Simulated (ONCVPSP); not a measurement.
## Building the ONCV potential for promethium (Pm) (PBE, scalar-relativistic).

Pm (Z = 61), optimised norm-conserving Vanderbilt (ONCV), made with ONCVPSP 4.0.1 (PBE, scalar-relativistic). Core [Xe], reference 4f4 5d1 6s2. Waves: 6s: rc 3.20 bohr, ncon 3, nbas 6, qcut 2.1 1/bohr, 1 projector; p scattering state at 0.2 Ha: rc 3.25 bohr, ncon 4, nbas 8, qcut 2.1 1/bohr, 3 projectors, debl 2.6 Ha; 5d: rc 2.75 bohr, ncon 4, nbas 8, qcut 6.7 1/bohr, 2 projectors, debl 3.2 Ha; 4f: rc 1.50 bohr, ncon 4, nbas 9, qcut 13.5 1/bohr, 2 projectors, debl 2.9 Ha. Local part: polynomial inside 1.20 bohr (lpopt 5, dvloc0 1 Ha). Core correction: Teter function, fcfact 3.75, rcfact 1.05.

Q: Does the generator finish with these settings?

A: No. ONCVPSP 4.0.1 stopped with "ERROR pspot: first pseudo wave function has node, program will stop": the optimised pseudo-wave of the first projector has a node, so the radial equation cannot be inverted for a potential. It happened in the s channel.

Time and hardware: the ONCVPSP run behind this lasted 0.6 s of wall time on one thread (processor not recorded).
